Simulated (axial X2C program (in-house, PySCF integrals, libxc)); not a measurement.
Spectroscopic constants of AtSe

Computed with an in-house relativistic program for diatomic molecules. Spin-free means the one-electron spin-free X2C Hamiltonian; two-component (2c) means X2C with spin–orbit coupling and atomic mean-field two-electron Coulomb and Gaunt terms, so the difference of the two also holds small scalar two-electron terms. Basis: At dyall-cv3z [12s14p10d5f1g], Se dyall-cv3z [8s9p6d4f1g] (cores contracted in-house); Gaussian nuclei, density fitting, unrestricted open shells. Masses: At 209.987 u, Se 79.917 u.

Input:
```json
{"zs": [85, 34], "q": 0, "bas": ["dyall-cv3z", "dyall-cv3z"], "levels": ["PBE0", "HF", "r2SCAN"], "cc": true, "r0": 2.63, "thr": -1.0, "nmax": 90, "npts": 10, "nst": 2, "ntry": 6}
```
```bash
python so2c.py task.json out
```

Keys: zs atomic numbers; q charge; bas basis sets; levels methods; cc coupled cluster on or off; r0 starting distance in Å; thr threshold in hartree for freezing inner shells (an s shell follows its p shell); nmax most natural virtual spinors; npts points on the curve; nst determinants followed; ntry starts of the search. HF also brings MP2.

State, spin-free: M_S = 1/2, Λ = 1 (beyond evenly filled blocks: π+α, π+β, π-α); electrons by block: σα: 22, σβ: 22, π+α: 13, π+β: 13, π-α: 13, π-β: 12, δ+α: 5, δ+β: 5, δ-α: 5, δ-β: 5, φ+α: 1, φ+β: 1, φ-α: 1, φ-β: 1. Fragments: At + Se.

State, 2c: Ω = 3/2 (⟨Sz⟩ = 0.51, ⟨Lz⟩ = 0.99 at PBE0); electrons by block: 1/2: 35, -1/2: 35, 3/2: 18, -3/2: 17, 5/2: 6, -5/2: 6, 7/2: 1, -7/2: 1. Fragments: At + Se.

```tsv
Hamiltonian	level	Re (Å)	ωe (cm⁻¹)	αe (cm⁻¹)	De (eV)	μ (D)
spin-free	PBE0	2.527	248.5	0.000124	2.14	-1.06
spin-free	HF	2.568	233.2	n/a	0.417	-0.37
spin-free	r2SCAN	2.533	246.9	0.000123	2.09	-1.35
2c	PBE0	2.547	236.0	0.000137	1.81	-2.04
2c	r2SCAN	2.554	235.3	0.000131	n/a	-2.30
```

Dipoles are positive if Se is the positive end.

The state is one determinant whose occupation by symmetry is held fixed; it was picked as the lowest of a PBE0 search that is not exhaustive. Dissociation energies refer to the lowest single-determinant-based atoms at the same level and basis. De is not given where an atomic determinant may have missed its ground term or J level, or where the truncated virtual space spoils (T). Density functionals use the spin component along the axis (collinear). The functionals have no current-density term, which raises determinants with orbital currents, atoms included. The determinant is spin-polarised beyond a pure state at some levels (its spin-free form has ⟨S²⟩ too high), which makes Re and μ there less reliable.

No reliable constants came from CCSD (2c), CCSD (spin-free), CCSD(T) (2c), CCSD(T) (spin-free), HF (2c), MP2 (2c), MP2 (spin-free): no minimum in range, unconverged points, a curve that is not smooth, a change of character along it, or the two Hamiltonians disagreeing along it.

Rough cost a point (2c) on 1 thread(s) of a shared host, integrals apart: PBE0 1.5 s, r2SCAN 0.8 s.

The whole task took 3.4 min on 1 thread of Arm Neoverse V2, with other jobs on the host.
